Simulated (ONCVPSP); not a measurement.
Building the ONCV potential for mercury (PBEsol, scalar-relativistic).

- Element: mercury (Hg)
- Generator: ONCVPSP 4.0.1
- Type: optimised norm-conserving Vanderbilt (ONCV)
- Functional: PBEsol
- Relativity: scalar-relativistic
- Frozen core: [Kr] 4d10
- Valence charge: 34
- Reference configuration: 4f14 5s2 5p6 5d10 6s2
- Partial waves: 5s+6s: rc 1.75 bohr, ncon 4, nbas 8, qcut 5.6 1/bohr, 2 projectors; 5p: rc 1.75 bohr, ncon 3, nbas 7, qcut 7.7 1/bohr, 2 projectors, debl 1.5 Ha; 5d: rc 1.85 bohr, ncon 5, nbas 10, qcut 9.2 1/bohr, 2 projectors, debl 2.8 Ha; 4f: rc 0.95 bohr, ncon 4, nbas 9, qcut 16.3 1/bohr, 3 projectors, debl 3.7 Ha
- Local potential: polynomial inside 0.65 bohr (lpopt 5, dvloc0 0 Ha)
- Core correction: none

In the p channel the program set the typed energies aside and used -2.445, 0.250 Ha.

(1) Estimate the cutoffs (Ha) at which the residual kinetic energy of the hardest occupied pseudo-wave falls to 1 and 0.1 mHa per electron.

(2) What does a ghost test show?

(3) Which valence shell sets the plane-wave cutoff?

(4) Tests: 4f14 5s2 5p6 5d10 6s1; 4f14 5s2 5p6 5d10 6s0; 4f14 5s2 5p6 5d9 6s0; 4f14 5s2 5p6 5d8 6s0. Which has the largest error in its energy relative to the reference configuration, and how large is it?

Answers

(1) 133 Ha and 370 Ha.

(2) Ghosts flagged at negative energy: s at -445.7 eV, p at -83.4 eV; GHOST(+) flagged for d at 284.7 eV. A true bound ghost makes a file unfit for plane-wave use.

(3) 4f: 133 Ha for 1 mHa per electron, against 23 Ha for 5d.

(4) 4f14 5s2 5p6 5d8 6s0, with -41 meV (all-electron minus pseudo) on +115.08 eV.

The ONCVPSP run behind this took 8.4 s (wall time) on one thread (processor not recorded).
